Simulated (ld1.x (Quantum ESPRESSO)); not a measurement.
PBE ultrasoft dataset for lutetium, scalar-relativistic all-electron reference.

```json
{"Element": "lutetium", "Generator": "ld1.x (Quantum ESPRESSO) 7.5", "Type": "ultrasoft", "Functional": "PBE", "Relativity": "scalar-relativistic", "Frozen core": "[Kr] 4d10", "Valence charge": "25", "Reference configuration": "4f14 5s2 5p6 5d2 6s1 6p0", "Partial waves": "5s (bound): rcut 1.60, rcutus 2.10 bohr; 6s (bound): rcut 1.60, rcutus 2.10 bohr; 5p (bound): rcut 1.90, rcutus 2.20 bohr; 6p (bound, empty): rcut 1.90, rcutus 2.20 bohr; 5d (bound): rcut 2.65, rcutus 3.25 bohr; 5d channel at 1.35 Ry: rcut 2.65, rcutus 3.25 bohr; 4f (bound): rcut 0.70, rcutus 1.00 bohr; 4f channel at 3.25 Ry: rcut 0.70, rcutus 1.00 bohr", "Local potential": "all-electron potential smoothed inside 1.35 bohr (lloc = -1)", "Core correction": "a·sin(br)/r model core, default radius (core density twice the valence density)", "Augmentation charge": "PSQ, radius 0.65 bohr"}
```

All-electron outer shells of the reference configuration (PBE, scalar-relativistic, ld1.x):

```json
{"shell": "4p", "level (eV)": "-357.26", "outermost node (bohr)": "0.25", "outermost maximum (bohr)": "0.47"}
{"shell": "4d", "level (eV)": "-190.99", "outermost node (bohr)": "0.23", "outermost maximum (bohr)": "0.48"}
{"shell": "5s", "level (eV)": "-60.07", "outermost node (bohr)": "0.57", "outermost maximum (bohr)": "1.04"}
{"shell": "5p", "level (eV)": "-30.76", "outermost node (bohr)": "0.61", "outermost maximum (bohr)": "1.19"}
{"shell": "4f", "level (eV)": "-8.68", "outermost node (bohr)": "–", "outermost maximum (bohr)": "0.47"}
{"shell": "6s", "level (eV)": "-4.43", "outermost node (bohr)": "1.42", "outermost maximum (bohr)": "3.12"}
{"shell": "5d", "level (eV)": "-1.35", "outermost node (bohr)": "0.68", "outermost maximum (bohr)": "1.89"}
{"shell": "6p", "level (eV)": "-1.31", "outermost node (bohr)": "1.74", "outermost maximum (bohr)": "4.48"}
```

Question: Does this generation succeed?

Answer: No. ld1.x (Quantum ESPRESSO) 7.5 stopped with "find_q: too many iterations": no Bessel wave vectors were found that match the logarithmic derivative at the chosen radius.

The calculation behind this lasted 1 s of wall time on one thread (processor not recorded).
